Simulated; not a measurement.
Species: Bh II. Configuration: [Rn] 5f14 6d4 7s2 (the NIST ground configuration).

Method: non-relativistic Kohn-Sham, TPSS, spin-polarised, spherical densities, point nucleus; open shells are filled with parallel spins first (spin-orbit coupling, left out, can overturn this in heavy ions); meta-GGA in the generalised Kohn-Sham scheme; relativity is left out, which matters for an element this heavy; computed with a radial shooting solver on a logarithmic mesh with Libxc functionals.

Energy parts (Ry):
| part | energy |
|---|---|
| total | -73476.0478 |
| kinetic | 73463.4935 |
| electron-nucleus | -174204.1389 |
| Hartree | 28378.3489 |
| exchange-correlation | -1113.7513 |

Orbitals (lengths in bohr, moments of r in powers of bohr; r(90%) holds 90 % of the orbital's charge):
orbital  occ.  eigenvalue (Ry)  r(90%)       <r^4>      <r^2>
1s up       1        -10109.11  0.0251   1.780e-07  0.0002661
1s down     1        -10109.11  0.0251   1.780e-07  0.0002661
2s up       1        -1808.322  0.0899  0.00002719   0.004040
2s down     1        -1808.312  0.0899  0.00002719   0.004040
2p up       3        -1758.038  0.0796  0.00001672   0.002955
2p down     3        -1758.030  0.0796  0.00001672   0.002955
3s up       1        -479.6895   0.210   0.0008343    0.02379
3s down     1        -479.6869   0.210   0.0008343    0.02379
3p up       3        -454.3193   0.203   0.0007131    0.02155
3p down     3        -454.3168   0.203   0.0007131    0.02155
3d up       5        -407.0677   0.181   0.0004409    0.01608
3d down     5        -407.0617   0.181   0.0004409    0.01608
4s up       1        -131.8632   0.426     0.01442     0.1013
4s down     1        -131.8594   0.426     0.01441     0.1013
4p up       3        -119.5153   0.426     0.01437     0.1002
4p down     3        -119.5105   0.426     0.01437     0.1002
4d up       5        -96.38876   0.424     0.01383    0.09593
4d down     5        -96.38159   0.424     0.01383    0.09593
4f up       7        -63.91423   0.408     0.01159    0.08307
4f down     7        -63.90692   0.408     0.01158    0.08307
5s up       1        -31.07413   0.836      0.2170     0.3957
5s down     1        -31.06168   0.836      0.2171     0.3959
5p up       3        -25.81871   0.866      0.2485     0.4200
5p down     3        -25.80698   0.866      0.2485     0.4201
5d up       5        -16.35917   0.943      0.3459     0.4845
5d down     5        -16.34659   0.942      0.3448     0.4841
5f up       7         -4.60035    1.20      0.9283     0.7295
5f down     7         -4.56927    1.19      0.8965     0.7204
6s up       1         -5.23429    1.84       5.086      1.890
6s down     1         -5.08797    1.83       4.927      1.860
6p up       3         -3.64872    2.05       7.713      2.293
6p down     3         -3.47703    2.03       7.533      2.260
6d up       4         -1.27962    2.87       29.58      4.220
6d down     0         -1.08788    2.98       34.41      4.442
7s up       1         -0.85429    4.69       208.7      11.92
7s down     1         -0.77170    4.92       253.1      13.08

The highest occupied level is 7s down at -10.500 eV. The configuration is held as typed, so some empty levels lie below it. Spin moment in Bohr magnetons: 4. The electron density at the nucleus is 8.888e+05 e/bohr^3. For comparison, the ionisation energy in NIST's Atomic Spectra Database is 17.5 eV (semi-empirical). In exact Kohn-Sham theory the highest level is minus the ionisation energy, but local and semilocal functionals leave it too shallow, through self-interaction and a potential that decays too fast; potentials with the right tail come closer.

The calculation behind this took 0.27 s on one thread (processor not recorded).
